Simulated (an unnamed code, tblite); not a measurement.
Forces on Hg(OMe)2 (C₂H₆HgO₂) at its PBE-D4/def2-SVP geometry. Charge 0, multiplicity 1.

In the def2 sets Hg takes a core potential; there is no spin–orbit coupling. The xTB rows come from tblite. HSE06 is defined as in plane-wave codes, on full-range PBE exchange.

GFN1-xTB (tblite), largest force 1.08 eV/Å:

```xyz
11
positions Å, forces eV/Å
Hg    0.425   -0.194   -0.553    0.338   -0.157   -0.439
O     1.200   -1.760    0.419   -0.324    0.985    0.278
C     1.413   -1.655    1.810    0.334   -0.558    0.635
H     0.478   -1.516    2.405    0.371   -0.033   -0.413
H     2.123   -0.843    2.105   -0.351   -0.332   -0.281
H     1.867   -2.618    2.140   -0.137    0.310   -0.057
O    -0.192    1.297   -1.734   -0.458   -0.624    0.748
C    -1.539    1.713   -1.647   -0.495    0.629   -0.431
H    -1.821    2.138   -0.653    0.263   -0.259   -0.416
H    -2.281    0.914   -1.895    0.467    0.285    0.130
H    -1.673    2.525   -2.397   -0.008   -0.247    0.247
```

GFN2-xTB (tblite), largest force 0.64 eV/Å:

```
Hg 0.080 -0.036 -0.101
O 0.053 0.163 0.546
C 0.168 -0.152 0.597
H 0.361 -0.094 -0.411
H -0.299 -0.366 -0.290
H -0.216 0.407 -0.289
O -0.558 0.068 0.114
C -0.536 0.320 -0.120
H 0.283 -0.203 -0.432
H 0.469 0.293 0.067
H 0.195 -0.400 0.319
```

HSE06-D4/def2-TZVP (unnamed code), largest force 0.61 eV/Å:

```
Hg 0.066 -0.036 -0.088
O -0.220 0.559 0.106
C 0.095 -0.058 0.412
H 0.440 -0.060 -0.402
H -0.373 -0.394 -0.254
H -0.228 0.475 -0.191
O -0.201 -0.362 0.451
C -0.378 0.187 -0.048
H 0.239 -0.254 -0.488
H 0.470 0.356 0.128
H 0.089 -0.414 0.374
```

Wall time with 11 atoms in the input: unnamed code, 6 s on 4 threads, on Intel Xeon Platinum 8259CL. The hosts were shared with other jobs. The unnamed code was a development build.
